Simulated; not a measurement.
The structure below was handed to an optimiser as a first guess. HfF3 (intended: SMILES [F][Hf]([F])[F]), every atom displaced at random, sigma 0.40 A.

```xyz
4

Hf    -0.2682     0.2258     0.3350
F      1.8221     0.1496    -0.1986
F     -0.3679    -0.7215     1.7064
F     -1.1860     0.3461    -1.8427
```
Charge 0, spin multiplicity 2.

### Question
Does this structure survive relaxation with PBE0/def2-TZVP with def2 ECPs, unrestricted, and what comes out?

### Answer
After 6 energy evaluations the energy has fallen by 77.8 kcal/mol and the intended bonds are there. The end point (D3h): minimum.

Final geometry:
```xyz
4

Hf     0.0000    -0.0004    -0.0001
F      1.8627     0.2989    -0.2372
F     -0.6547    -0.6458     1.6643
F     -1.2080     0.3473    -1.4268
```

At the end point <S²> = 0.75. Spin–orbit coupling is left out, which matters for heavy atoms. The multiplicity was held at 2; other spin states were not compared, and one may lie lower. Bonds are judged by distance (1.2 times the sum of covalent radii, 1.32 for bridging hydrogen, 1.5 where pieces are held stiffly; atoms across a flat four-ring of two O, N, S or halogen bridges, and doubly bridged s-block atoms, are not joined).
